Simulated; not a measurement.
Numerical settings for neutral flerovium, [Rn] 5f14 6d10 7s2 7p2. Method: scalar-relativistic Kohn-Sham, BLYP, spin-polarised, spherical densities, finite nucleus; open shells are filled with parallel spins first (spin-orbit coupling, left out, can overturn this in heavy ions); Fermi nuclear charge, rms radius 6.1 fm (estimated from 0.836 A^(1/3) + 0.57 fm); computed with a radial shooting solver on a logarithmic mesh with Libxc functionals. The defaults (mesh step 0.008 in ln r, mesh end at 40 bohr or more with all orbitals vanishing there, Anderson mixing 0.5 over 9 steps, residual threshold near 1e-9 with the energy settled to 1e-9 hartree or 1e-11 of itself, here a cap of 57 iterations) give E = -49232.541 hartree and 7p at -3.447 eV in 15 iterations. Times are rough (one thread of a shared host). Changes against that run (0 stands for a change within the tolerance of the run):

\begin{tabular}{lrrrrr}
setting & iterations & converged & E (mhartree) & e(7p) (meV) & CPU (s) \\ \hline
mesh step in ln r 0.12 & 2 & no & diverged & - & 0.01 \\
mesh step in ln r 0.05 & 15 & yes & +1.24 & 0 & 0.06 \\
mesh step in ln r 0.08 & 2 & no & diverged & - & 0.02 \\
mesh end (bohr) 20 & 15 & yes & 0 & +0.015 & 0.3 \\
mesh end (bohr) 5 & 14 & level above zero & +191 & +4.09e+03 & 0.27 \\
residual threshold 0.01 & 10 & yes & 0 & 0 & 0.24 \\
residual threshold 0.001 & 10 & yes & 0 & 0 & 0.24 \\
mixing 0.01 & 27 & yes & 0 & 0 & 0.53 \\
linear mixing, mixing 0.2 & 57 & no & -0.0163 & -0.0029 & 1.1 \\
linear mixing, mixing 1 & 57 & no & +3.7e+05 & -8.6e+05 & 3.6 \\
mixing history 20 & 16 & yes & 0 & 0 & 0.32 \\
iteration cap 5 & 5 & no & +8.53 & -42.7 & 0.14 \\
\end{tabular}

Settled on a wrong energy, with an occupied level pushed above zero by the early mesh end: mesh end (bohr) 5 (+0.191 hartree). Apart from these: settings that end as converged yet miss the energy by more than 1 mhartree: mesh step in ln r 0.05 (+0.00124 hartree). A mesh that ends early acts as a hard wall.

Hardware for the timed runs behind this: one thread of Intel Xeon 6975P-C. The machines were shared with other jobs.
